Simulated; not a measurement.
A set of 12 reactions (redistribution), with CCSD(T)/CBS values in kJ/mol:

```json
{"reaction": "`C[O][Ga]([NH2])[F]` + `CBCN` → `[NH2][Ga]([NH2])[F]` + `CBCOC`", "ΔE": "4.8"}
{"reaction": "`O[CH2][Al]([F])[Cl]` + `CB(S)O[SiH3]` → `[CH3][Al]([F])[CH2]O` + `[SiH3]OB(S)Cl`", "ΔE": "88.3"}
{"reaction": "`[CH3][Cd][CH3]` + `C[CH2][SnH2][SiH3]` → `C[CH2][Cd][CH3]` + `[CH3][SnH2][SiH3]`", "ΔE": "9.7"}
{"reaction": "`B[N](C)[GeH3]` + `N[CH](F)[GeH3]` → `C[N]([GeH3])BF` + `N[CH2][GeH3]`", "ΔE": "-186.5"}
{"reaction": "`C[O][Ge]([F])([F])[O]C` + `C#[C][AlH2]` → `C#[C][Ge]([F])([F])[O]C` + `C[O][AlH2]`", "ΔE": "-54.9"}
{"reaction": "`[F][Ge]([F])([SH])[Cl]` + `C[SiH3]` → `[F][GeH]([SH])[Cl]` + `C[SiH2]F`", "ΔE": "-80.6"}
{"reaction": "`[F][GaH][SeH]` + `C[O][Sn]([SH])([Cl])[Cl]` → `[F][Ga]([SH])[SeH]` + `C[O][SnH]([Cl])[Cl]`", "ΔE": "-26.8"}
{"reaction": "`[CH3][InH][C]#N` + `CO[SiH2]O[SiH3]` → `[CH3][InH][O][SiH3]` + `CO[SiH2]C#N`", "ΔE": "69.4"}
{"reaction": "`C[O][Ga]([NH2])[F]` + `F[SiH]([SiH3])Cl` → `[NH2][Ga]([F])[Cl]` + `CO[SiH](F)[SiH3]`", "ΔE": "-68.7"}
{"reaction": "`[OH][Ga]([Br])[O][SiH3]` + `CC(C)[O][GaH][Cl]` → `CC(C)[O][Ga]([Br])[O][SiH3]` + `[OH][GaH][Cl]`", "ΔE": "-5.3"}
{"reaction": "`CB(F)[SiH2]F` + `OBCO` → `CB(F)[SiH2]O` + `OBCF`", "ΔE": "53.2"}
{"reaction": "`[CH3][AlH][BH]N` + `CC[SiH](N)[SiH3]` → `CC[BH][AlH][CH3]` + `N[SiH](N)[SiH3]`", "ΔE": "83.2"}
```

Gas-phase electronic energies from the program, PBE0-D4/def2-TZVP geometries. CCSD(T)/CBS is the MP2 limit (def2-TZVPP, def2-QZVPP) plus CCSD(T) − MP2 in def2-TZVPP, frozen cores. This one scheme is used for every species. Functionals use def2-TZVPP. B3LYP here is the variant with VWN-RPA as its local correlation; programs differ in this. def2 core potentials past Kr. For Br, Cd, Ga, Ge, In, Se, Sn outer-core shells are correlated without core-valence functions, which leaves a few kJ/mol of doubt a bond. Scalar relativity is left out up to krypton. Each species was taken in one conformer, which may not be the lowest.

Problem. Give the mean, mean absolute and largest difference (level minus CCSD(T)/CBS, kJ/mol) for: PBE-D4, r2SCAN-D4, ωB97X-V, ωB97M-V, B2PLYP, PBE, B3LYP, HF/def2-TZVPP, MP2/def2-TZVPP, CCSD(T)/def2-TZVPP, HF/def2-QZVPP, MP2/def2-QZVPP, SCS-MP2/def2-QZVPP, CCSD/CBS(def2). (Best estimate.)

Solution. The calculation gave: 
| level | mean | mean absolute | largest |
| --- | --- | --- | --- |
| PBE-D4 | 1.8 | 5.5 | 15.8 |
| r2SCAN-D4 | 0.7 | 2.3 | 6.8 |
| ωB97X-V | 1.2 | 3.0 | 9.1 |
| ωB97M-V | 0.8 | 2.8 | 7.0 |
| B2PLYP | -0.1 | 2.4 | -3.4 |
| PBE | 1.1 | 5.5 | 15.6 |
| B3LYP | -0.5 | 2.9 | 7.8 |
| HF/def2-TZVPP | -1.3 | 8.2 | 23.1 |
| MP2/def2-TZVPP | 0.3 | 2.5 | -5.6 |
| CCSD(T)/def2-TZVPP | 0.8 | 2.7 | 7.1 |
| HF/def2-QZVPP | -1.1 | 8.3 | 23.4 |
| MP2/def2-QZVPP | -0.2 | 1.7 | -6.2 |
| SCS-MP2/def2-QZVPP | -0.2 | 1.3 | 3.6 |
| CCSD/CBS(def2) | -0.6 | 1.6 | 3.5 |

The largest T1 diagnostic in the set is 0.014, for `[CH3][InH][O][SiH3]` (customary mark 0.02).

CCSD(T)/CBS is a level of theory with its own doubt, and the functionals carry their triple-zeta basis error, so these figures describe this set and don't rank the functionals.

Wall-clock times of runs on species here (5 to 18 atoms): PBE-D4/def2-TZVPP single point (47 runs), 0.75 to 13 s each on 2 to 4 threads, plus one NVIDIA H100 GPU for 7 of the runs; r2SCAN-D4/def2-TZVPP single point (47 runs), 1.4 to 12 s each on 2 to 4 threads, plus one NVIDIA H100 GPU for 7 of the runs; B97M-V/def2-TZVPP single point (37 runs), 2.5 to 19 s each on 2 to 4 threads, plus one NVIDIA H100 GPU for 4 of the runs; CCSD(T)/def2-QZVPP single point (3 runs), 6.5 to 19 s each on one NVIDIA H100 GPU, with 2 threads; PBE0-D4/def2-TZVP relaxation (47 runs), 2.9 s to 2.4 min each on 2 to 4 threads, plus one NVIDIA H100 GPU for 12 of the runs; PBE0-D4/def2-TZVP vibrational analysis (36 runs), 18 s to 4.4 min each on 2 to 4 threads, plus one NVIDIA H100 GPU for 7 of the runs. They ran on various AMD EPYC, Arm Neoverse and Intel Xeon processors (where recorded). Some hosts and some GPUs were shared, so the times are rough. The program was a development build.
